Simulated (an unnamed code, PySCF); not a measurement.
Gas-phase reaction R1 → P1, each structure at its B3LYP-D3(BJ)/def2-TZVP stationary point, reached from a drawn start; harmonic modes at that level show minima.
R1, F4H2OSi (SMILES F[Si](F)(F)F.O) (charge 0, multiplicity 1, Z-matrix in Å and degrees):
```
Si
F 1 1.5652
F 1 1.5718 2 112.40
F 1 1.5718 2 112.40 3 -127.42
F 1 1.5763 2 106.93 4 -116.29
O 4 2.7977 1 74.77 2 64.99
H 6 0.9633 4 76.90 1 177.58
H 6 0.9633 7 105.85 4 119.04
```
P1, F4H2OSi (SMILES F.O[Si](F)(F)F) (charge 0, multiplicity 1):
```
atom    x (Å)    y (Å)    z (Å)
----  -------  -------  -------
Si     0.7619   0.7844   0.0236
F      1.7673   0.8385   1.2316
F      1.4585   0.1311  -1.2174
F      0.3470   2.2629  -0.3154
O     -0.5332  -0.1305   0.3702
H     -1.1089   0.0962   1.1072
F     -1.5520  -2.3767  -0.7669
H     -1.1407  -1.6060  -0.4331
```

P less R. No zero-point or thermal terms. One arrangement of each flexible species, with no search for the lowest. No counterpoise correction.

Cores are frozen in the correlated methods.

Run with the unnamed code (Gaussian basis) for Hartree–Fock, density functionals and correlated methods; PySCF for the D3/D4 terms. No computed number here is a measurement.

Problem. Estimate the reaction energy that BHLYP-D3(BJ)/def2-TZVPPD returns for this input.

Solution. 6.5 kcal/mol

Problem. What is the computed reaction energy (CCSD(T)/aug-cc-pV(T+d)Z)?

Solution. 6.6 kcal/mol

Problem. What is the computed reaction energy (BLYP/def2-TZVPPD)?

Solution. 5.3 kcal/mol

The unnamed code is a program for electronic structure.
